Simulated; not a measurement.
The structure below was handed to an optimiser as a first guess. C2H8Cl2Si2 (intended: SMILES C[Si@H](Cl)C[SiH2]Cl), force-field geometry of the drawing.

```xyz
14

C     -2.2911     0.1044     0.6922
Si    -0.5927     0.6867     0.1831
Cl    -0.7742     1.9293    -1.4932
C      0.4685    -0.8008    -0.2171
Si     2.2602    -0.2998    -0.4062
Cl     2.5403     0.7697    -2.1853
H     -2.7509    -0.4662    -0.1407
H     -2.9251     0.9818     0.9345
H     -2.2053    -0.5483     1.5850
H      0.0083     1.4386     1.2947
H      0.3891    -1.5300     0.6149
H      0.1107    -1.2752    -1.1538
H      2.6717     0.5223     0.7416
H      3.0905    -1.5123    -0.4497
```
Charge 0, spin multiplicity 1.

The numbers are results of PBE0/def2-TZVP, restricted as run, not measurements.

After 27 energy evaluations the energy has fallen by 3.11 kcal/mol and the intended bonds are there. The end point (C1): minimum.

Final geometry:
Bond lengths (Å): C1–Si2 1.859, C1–H7 1.092, C1–H8 1.092, C1–H9 1.094, Si2–Cl3 2.065, Si2–C4 1.866, Si2–H10 1.485, C4–Si5 1.867, C4–H11 1.098, C4–H12 1.095, Si5–Cl6 2.057, Si5–H13 1.483, Si5–H14 1.484; angles (°): Si2–C1–H7 110.9, Si2–C1–H8 110.6, Si2–C1–H9 110.4, H7–C1–H8 108.3, H7–C1–H9 108.4, H8–C1–H9 108.3, C1–Si2–Cl3 108.6, C1–Si2–C4 112.4, C1–Si2–H10 110.8, Cl3–Si2–C4 109.5, Cl3–Si2–H10 106.5, C4–Si2–H10 108.9, Si2–C4–Si5 116.9, Si2–C4–H11 106.7, Si2–C4–H12 110.1, Si5–C4–H11 107.3, Si5–C4–H12 108.5, H11–C4–H12 106.9, C4–Si5–Cl6 110.3, C4–Si5–H13 111.7, C4–Si5–H14 110.7, Cl6–Si5–H13 107.9, Cl6–Si5–H14 106.8, H13–Si5–H14 109.3.

Another start of this set ends 1.27 kcal/mol lower at this level (same bonds; that end against this one: another conformation, Cl–Si–C–Si torsions 50/165° against 54/90°; C1). Bonds are judged by distance (1.2 times the sum of covalent radii, 1.32 for bridging hydrogen, 1.5 where pieces are held stiffly; atoms across a flat four-ring of two O, N, S or halogen bridges, and doubly bridged s-block atoms, are not joined).
